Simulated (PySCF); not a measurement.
## C₆ coefficients of unlike pairs at PBE

Calculated with PySCF 2.14 from the dipole response of each species, C₆(A,B) = (3/π) ∫ α_A(iu) α_B(iu) du, in atomic units, from isotropic polarisabilities. For ions this is the dispersion term alone; charge-induced terms of lower order in 1/R come first.

| species | configuration | basis | relativity | α (bohr³) | C₆ (like pair) |
| --- | --- | --- | --- | --- | --- |
| Fe | [Ar] 3d6 4s2 (5D) | aug-cc-pVDZ (7s6p4d2f) | none | 63.78 | 571.6 |
| N²⁺ | [He] 2s2 2p1 (2P) | aug-cc-pVQZ-DK (6s5p4d3f2g) | spin-free X2C | 2.583 | 3.667 |
| Pt²⁺ | [Xe] 4f14 5d8 (3F) | aug-cc-pVQZ-PP with ECP60MDF (7s7p6d4f3g2h) | core potential | 9.813 | 63.92 |
| At²⁺ | [Xe] 4f14 5d10 6s2 6p3 (4S) | aug-cc-pVQZ-PP with ECP60MDF (7s7p5d3f2g) | core potential | 15.98 | 129.7 |

(1) Estimate C₆ for At²⁺ with Fe.

No spin-orbit coupling is included, so At²⁺, close to jj coupling, stand for model states.

The other pairs:

```csv
pair,C₆
"At²⁺, N²⁺",21.79
"Pt²⁺, Fe",152.4
"At²⁺, Pt²⁺",90.14
"N²⁺, Fe",38.49
"Pt²⁺, N²⁺",15.22
```

Results:

(1) The integral gives 233.5. The combination rule 2 C_A C_B / (C_A α_B/α_A + C_B α_A/α_B) gives 224.3 and the geometric mean 272.3.
